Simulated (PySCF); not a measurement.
Isomers of C5H10OSi, one conformer each; single-point electronic energies without zero-point terms and without any empirical dispersion term.

Level: PBE0/pcSseg-1 in PySCF, non-relativistic, each on one gas-phase PBE0-D3(BJ)/def2-SVP geometry that isn't relaxed in the solvent. The solvent is an IEF-PCM continuum (van der Waals radii × 1.2). The model holds no explicit solvent molecules, cavitation or dispersion.

```json
{"isomer": "`C=C[Si@@H]1CCCO1`", "relative energy, gas (kcal/mol)": "0.0", "dipole (D)": "1.65"}
{"isomer": "`C=C[C@@H]1CO[SiH2]C1`", "relative energy, gas (kcal/mol)": "7.0", "dipole (D)": "1.70"}
{"isomer": "`C(=C\\O[SiH2]C)/C=C`", "relative energy, gas (kcal/mol)": "13.6", "dipole (D)": "2.03"}
{"isomer": "`C=C/C=C/CO[SiH3]`", "relative energy, gas (kcal/mol)": "29.3", "dipole (D)": "1.05"}
{"isomer": "`O(C/C=C\\C=C)[SiH3]`", "relative energy, gas (kcal/mol)": "31.1", "dipole (D)": "1.02"}
{"isomer": "`C(#CC)C[SiH2]OC`", "relative energy, gas (kcal/mol)": "32.4", "dipole (D)": "0.83"}
{"isomer": "`CO[C@@H]1C=CC[SiH2]1`", "relative energy, gas (kcal/mol)": "36.5", "dipole (D)": "1.08"}
{"isomer": "`C=C(OC)[C@@H]1C[SiH2]1`", "relative energy, gas (kcal/mol)": "56.0", "dipole (D)": "0.73"}
```

Task: How do the relative energies look in water (ε = 78.36)?

Result: 
| isomer | relative energy, solvent (kcal/mol) | E(solvent) − E(gas) (kcal/mol) | dipole in solvent (D) |
| --- | --- | --- | --- |
| `C=C[Si@@H]1CCCO1` | 0.0 | -3.9 | 2.17 |
| `C=C[C@@H]1CO[SiH2]C1` | 7.1 | -3.7 | 2.13 |
| `C(=C\O[SiH2]C)/C=C` | 13.2 | -4.3 | 2.60 |
| `C=C/C=C/CO[SiH3]` | 29.2 | -4.0 | 1.48 |
| `O(C/C=C\C=C)[SiH3]` | 31.3 | -3.7 | 1.48 |
| `C(#CC)C[SiH2]OC` | 31.8 | -4.4 | 1.06 |
| `CO[C@@H]1C=CC[SiH2]1` | 36.9 | -3.5 | 1.60 |
| `C=C(OC)[C@@H]1C[SiH2]1` | 56.5 | -3.3 | 0.75 |

The order is unchanged. Conformers: `[CH2:1]=[CH:2][Si@@H:3]1[CH2:4][CH2:5][CH2:6][O:7]1` with C1–C2–Si3–C4 -130°, C2–Si3–C4–C5 -97°, Si3–C4–C5–C6 -35°, C4–C5–C6–O7 41°, C5–C6–O7–Si3 -26°; `[CH2:1]=[CH:2][C@@H:3]1[CH2:4][O:5][SiH2:6][CH2:7]1` with C1–C2–C3–C4 -117°, C2–C3–C4–O5 -166°, C3–C4–O5–Si6 26°, C4–O5–Si6–C7 -3°, O5–Si6–C7–C3 -20°; `[CH2:1]=[CH:2]/[CH:3]=[CH:4]/[O:5][SiH2:6][CH3:7]` with C1–C2–C3–C4 180°, C3–C4–O5–Si6 180°, C4–O5–Si6–C7 180°; `[CH2:1]=[CH:2]/[CH:3]=[CH:4]/[CH2:5][O:6][SiH3:7]` with C1–C2–C3–C4 -179°, C3–C4–C5–O6 132°, C4–C5–O6–Si7 180°; `[CH2:1]=[CH:2]/[CH:3]=[CH:4]\[CH2:5][O:6][SiH3:7]` with C1–C2–C3–C4 -179°, C3–C4–C5–O6 -178°, C4–C5–O6–Si7 -175°; `[CH3:1][C:2]#[C:3][CH2:4][SiH2:5][O:6][CH3:7]` with C3–C4–Si5–O6 -179°, C4–Si5–O6–C7 -178°; `[CH3:1][O:2][C@@H:3]1[CH:4]=[CH:5][CH2:6][SiH2:7]1` with C1–O2–C3–C4 -171°; `[CH2:1]=[C:2]([O:3][CH3:4])[C@@H:5]1[CH2:6][SiH2:7]1` with C1–C2–O3–C4 0°, C1–C2–C5–C6 -143°. `C(#CC)C[SiH2]OC` gains most from the continuum, while `C(=C\O[SiH2]C)/C=C` has the largest gas-phase dipole. The gains span 1.1 kcal/mol, the gas-phase energies 56.0 kcal/mol.

Timing: 16 timed runs behind this (PBE0/pcSseg-1 NMR shielding; inputs of 17 atoms) took 16 to 43 s of wall time each (median 24 s), on one thread of various Arm Neoverse processors. The hosts were shared with other jobs.
